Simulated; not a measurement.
Reactions of CH$_{10}$AlNSi$_{2}$, SMILES `C[SiH]([AlH2])N[SiH3]`.

Gas-phase electronic energies from the program, PBE0-D4/def2-TZVP geometries. CCSD(T)/CBS is the MP2 limit (def2-TZVPP, def2-QZVPP) plus CCSD(T) − MP2 in def2-TZVPP, frozen cores. This one scheme is used for every species. DFT in def2-TZVPP. def2 core potentials past Kr. For Cd, Sb, Sc outer-core shells are correlated without core-valence functions, which leaves a few kJ/mol of doubt a bond. Scalar relativity is left out up to krypton. One conformer a species, not always the lowest. Close contacts that the SMILES don't draw, and that count in the energies: H···Al 2.00 Å in `C[SiH]([AlH2])N[SiH3]`.

| reaction | CCSD(T)/CBS(def2) (kcal/mol) |
| --- | --- |
| `C[SiH]([AlH2])N[SiH3]` + `C[Si](O)(F)F` → `C[Si](F)(F)[O][AlH2]` + `C[SiH2]N[SiH3]` | -38.5 |
| `C[SiH]([AlH2])N[SiH3]` + `[OH][Sc]([F])[F]` → `[F][Sc]([F])[O][SiH3]` + `C[SiH](N)[AlH2]` | ? |
| `C[SiH]([AlH2])N[SiH3]` + `F[C@H]1C[C@@H]1F` → `F[C@H]1C[C@@H]1[AlH2]` + `C[SiH](F)N[SiH3]` | ? |
| `C[SiH]([AlH2])N[SiH3]` + `OBCl` → `[SiH3]OBCl` + `C[SiH](N)[AlH2]` | ? |
| `C[SiH]([AlH2])N[SiH3]` + `N=C(N)O` → `N/C(O)=[N]\[AlH2]` + `C[SiH2]N[SiH3]` | -25.1 |
| `C[SiH]([AlH2])N[SiH3]` + `N=C=CO` → `N=C=C[O][AlH2]` + `C[SiH2]N[SiH3]` | -33.2 |
| `C[SiH]([AlH2])N[SiH3]` + `CCC(O)S` → `C[SiH](S)N[SiH3]` + `CC[CH](O)[AlH2]` | -17.0 |
| `C[SiH]([AlH2])N[SiH3]` + `C=CCC` → `C[SiH](C)[AlH2]` + `C=CCN[SiH3]` | 25.9 |
| `C[SiH]([AlH2])N[SiH3]` + `[NH2][Cd][OH]` → `[NH2][Cd][O][SiH3]` + `C[SiH](N)[AlH2]` | -8.0 |
| `C[SiH]([AlH2])N[SiH3]` + `[CH3][SbH2]` → `C[SiH]([AlH2])[SbH2]` + `CN[SiH3]` | 15.8 |

Question: Fill in the missing values. (Best estimate.)

Answer: the program gave: `C[SiH]([AlH2])N[SiH3]` + `[OH][Sc]([F])[F]` → `[F][Sc]([F])[O][SiH3]` + `C[SiH](N)[AlH2]`: -8.7 kcal/mol; `C[SiH]([AlH2])N[SiH3]` + `F[C@H]1C[C@@H]1F` → `F[C@H]1C[C@@H]1[AlH2]` + `C[SiH](F)N[SiH3]`: -60.9 kcal/mol; `C[SiH]([AlH2])N[SiH3]` + `OBCl` → `[SiH3]OBCl` + `C[SiH](N)[AlH2]`: -2.4 kcal/mol.

Largest T1 diagnostic: 0.017, for `[OH][Sc]([F])[F]`.

Wall times of runs on species here (5 to 15 atoms): PBE0-D4/def2-TZVPP single point (27 runs), 0.95 to 5.5 s each on 2 to 4 threads, plus one NVIDIA H100 GPU for 2 of the runs; PBE0-D4/def2-TZVP vibrational analysis (19 runs), 37 s to 4.2 min each on 2 to 4 threads, plus one NVIDIA H100 GPU for one of the runs. They ran on various AMD EPYC, Arm Neoverse and Intel Xeon processors (where recorded). Some hosts and some GPUs were shared with other jobs. The program was a development build.
